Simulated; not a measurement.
CH$_{5}$FGeO$_{2}$ (`C[O][GeH]([OH])[F]`). The species carries charge 0 and has multiplicity 1.

Cartesian coordinates in Å:
```
C -0.607 -1.457 -0.223
O 0.195 -0.466 -0.833
Ge 0.840 0.846 0.138
O -0.435 1.875 0.768
F 1.753 1.744 -1.015
H -1.522 -1.036 0.209
H -0.887 -2.175 -0.995
H -0.067 -1.997 0.564
H 1.719 0.413 1.306
H -0.990 2.253 0.080
```

What are the harmonic wavenumbers in cm⁻¹ at PBE0-D4/def2-TZVP (finite differences of forces, unscaled)? (Best estimate.)

Computed: 54, 93, 147, 189, 259, 279, 305, 664, 701, 714, 729, 749, 926, 1118, 1179, 1203, 1478, 1496, 1498, 2222, 3010, 3072, 3122, 3886.

Is this a minimum?

Yes, all 24 modes are real.

Give the ideal-gas thermochemistry at 298.15 K and 1 bar (rigid rotor, harmonic oscillator; point group C1, symmetry number 1).

Zero-point energy 174.0 kJ/mol; H(298) − E = 196.5 kJ/mol; entropy 364.6 J/(mol·K), of which translation 170.5, rotation 112.1, vibration 81.9; G(298) − E = 87.8 kJ/mol. Modes under 100 cm⁻¹ are hindered rotations or soft bends, so the harmonic entropy is rough.

And at 400, 500, 600, 800 and 1000 K?


| T (K) | H − E (kJ/mol) | S (J/mol/K) | G − E (kJ/mol) |
| --- | --- | --- | --- |
| 400 | 208.6 | 399.4 | 48.9 |
| 500 | 222.1 | 429.4 | 7.4 |
| 600 | 237.0 | 456.4 | -36.9 |
| 800 | 269.6 | 503.2 | -133.0 |
| 1000 | 305.2 | 542.9 | -237.7 |

Wall times of runs on this molecule (10 atoms): PBE0-D4/def2-TZVP relaxation, 41 s; PBE0-D4/def2-TZVP vibrational analysis, 2.7 min. They ran on 4 threads (processor not recorded). The program was a development build.
